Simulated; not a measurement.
Start from `CC(C)[O][GaH][F]` and change one element to get `CC(C)[O][GaH][Cl]`.

PBE0-D4/def2-TZVP geometries, multiplicity 1. Each molecule was computed in one conformer, which needn't be the lowest.

Scalar relativity is left out up to krypton.

| property | `CC(C)[O][GaH][F]` |
| --- | --- |
| HOMO energy (PBE/def2-TZVPP) / eV | -6.66 |
| HOMO–LUMO gap (PBE/def2-TZVPP) / eV | 5.03 |
| LUMO energy (PBE/def2-TZVPP) / eV | -1.63 |
| size of the dipole moment (B3LYP/def2-TZVPP) / D | 1.00 |
| LUMO energy (ωB97M-V/def2-TZVPP) / eV | 0.83 |
| size of the dipole moment (PBE/def2-TZVPP) / D | 0.99 |

Task: What does the change do to each property? (Estimate.)

Result: Computed: 
| property | `CC(C)[O][GaH][Cl]` | shift |
| --- | --- | --- |
| HOMO energy (PBE/def2-TZVPP) / eV | -6.70 | -0.04 |
| HOMO–LUMO gap (PBE/def2-TZVPP) / eV | 4.87 | -0.16 |
| LUMO energy (PBE/def2-TZVPP) / eV | -1.83 | -0.20 |
| size of the dipole moment (B3LYP/def2-TZVPP) / D | 0.96 | -0.04 |
| LUMO energy (ωB97M-V/def2-TZVPP) / eV | 0.65 | -0.18 |
| size of the dipole moment (PBE/def2-TZVPP) / D | 1.03 | 0.04 |

Dipoles are sizes alone; their direction can turn.

B3LYP here is the variant with VWN-RPA as its local correlation; programs differ in this.

Positive LUMOs are unbound, so they and the gaps depend on the basis.

Wall-clock times of runs on species here (14 atoms): PBE0-D4/def2-TZVPP single point (2 runs), 2.8 to 8.5 s each; wB97M-V/def2-TZVPP single point (2 runs), 6.5 to 12 s each; PBE0-D4/def2-TZVP relaxation (2 runs), 20 to 43 s each. They ran on one NVIDIA H100 GPU, with 2 threads of AMD EPYC 7R13. The hosts and some GPUs were shared with other jobs. The program was a development build.
